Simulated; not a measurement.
Reaction (formal exchange of groups at a C–C bond): `C=[C](C)[InH2]` + `C[SiH2]F` → `CC[SiH2]F` + `C=[CH][InH2]`

Gas-phase electronic energies from the program, PBE0-D4/def2-TZVP geometries. CBS: MP2 limit from def2 TZ/QZ plus the TZ coupled-cluster correction, frozen cores. This one scheme is used for every species. DFT in def2-TZVPP. def2 core potentials past Kr. For In outer-core shells are correlated without core-valence functions, which leaves a few kJ/mol of doubt a bond. One conformer a species, not always the lowest.

| species | BLYP-D4 energy (Eh) |
| --- | --- |
| `C=[C](C)[InH2]` | -308.55422 |
| `C[SiH2]F` | -430.55903 |
| `CC[SiH2]F` | -469.86284 |
| `C=[CH][InH2]` | -269.24222 |

Q: Work out ΔE.

A: ΔE = (-469.86284) + (-269.24222) − (-308.55422) − (-430.55903) = 0.00819 Eh = +21.5 kJ/mol. CCSD(T)/CBS gives +20.2 kJ/mol.

Largest T1 diagnostic among the species: 0.013.

In def2-TZVPP, CCSD(T) changes the Hartree–Fock value by +5.7 kJ/mol (the triples alone add +1.4 kJ/mol) and MP2 changes it by +9.1 kJ/mol. At CCSD(T), def2-SVP lies −3.0 kJ/mol from the extrapolated value and def2-TZVPP −0.8 kJ/mol. Leaving LDA and LC-ωPBE aside and taking each functional with its dispersion term where it has one, the values, not all of them listed here, spread over 4.9 kJ/mol, from ωB97X-V to B97M-V. LDA lies +4.1 kJ/mol from PBE without D4.

Wall-clock times of runs on species here (8 to 11 atoms): BLYP-D4/def2-TZVPP single point (4 runs), 1.2 to 2.5 s each on 2 to 4 threads; PBE0-D4/def2-TZVP vibrational analysis (4 runs), 51 s to 2.6 min each on 2 to 4 threads, plus one NVIDIA H100 GPU for one of the runs. They ran on AMD EPYC 7R13 or Arm Neoverse V2. The hosts and some GPUs were shared, and the program was a development build.
